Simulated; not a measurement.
The numbers below are computed, except where a source is named.
As IV, 30 electrons, occupied as [Ar] 3d10 4s2. Level of theory: scalar-relativistic Kohn-Sham, PW91, spin-polarised, spherical densities, point nucleus (a radial shooting solver on a logarithmic mesh with Libxc functionals).

Local quantities along the radius. ELF = 1/(1 + alpha^2) is the electron localisation function; alpha = (tau - tau_W)/tau_unif compares the Pauli kinetic energy density with that of the uniform gas (summed over spins); 4 pi r^2 rho is in e/bohr; r v_xc is r times the local exchange-correlation potential of spin up (hartree bohr). tau is taken from the large components.

r (bohr)	ELF	alpha	4 pi r^2 rho	r v_xc
0.001523	1.000	0.01858	0.7897	-0.08829
0.001983	1.000	0.01862	1.279	-0.09947
0.002562	1.000	0.01903	2.023	-0.1139
0.003336	1.000	0.01994	3.208	-0.1332
0.004309	1.000	0.02142	4.945	-0.1567
0.00561	0.999	0.02384	7.575	-0.1868
0.007306	0.999	0.02764	11.31	-0.2233
0.009437	0.999	0.03348	16.15	-0.2650
0.01229	0.998	0.04346	22.35	-0.3140
0.01587	0.996	0.06044	29.06	-0.3656
0.02067	0.991	0.09378	35.54	-0.4197
0.02691	0.974	0.1642	39.86	-0.4692
0.03477	0.907	0.3197	40.46	-0.5066
0.04527	0.679	0.6883	37.44	-0.5307
0.05848	0.373	1.296	33.71	-0.5447
0.07614	0.301	1.525	33.75	-0.5747
0.09915	0.506	0.9885	39.85	-0.6891
0.1281	0.741	0.5916	46.74	-0.8166
0.1668	0.788	0.5180	45.76	-0.8806
0.2154	0.579	0.8535	35.29	-0.8617
0.2805	0.249	1.738	25.48	-0.8056
0.3653	0.385	1.264	26.28	-0.9270
0.4718	0.704	0.6484	30.69	-1.110
0.6144	0.772	0.5434	27.08	-1.161
0.7936	0.648	0.7363	16.73	-1.068
1.033	0.344	1.381	7.674	-0.8961
1.346	0.204	1.976	3.474	-0.7629
1.738	0.389	1.254	1.847	-0.7106
2.263	0.740	0.5927	0.7886	-0.5749
2.924	0.879	0.3714	0.2055	-0.4198
3.807	0.898	0.3376	0.02467	-0.4790
4.957	0.752	0.5745	0.0009856	-0.01874

On this mesh the ELF has minima near r = 0.067, 0.28, 1.3 bohr, which separate the shells, and maxima near 0.15 (0.79), 0.61 (0.77), 3.3 (0.90).

The calculation behind this needed 0.16 s of wall time on one thread (processor not recorded).
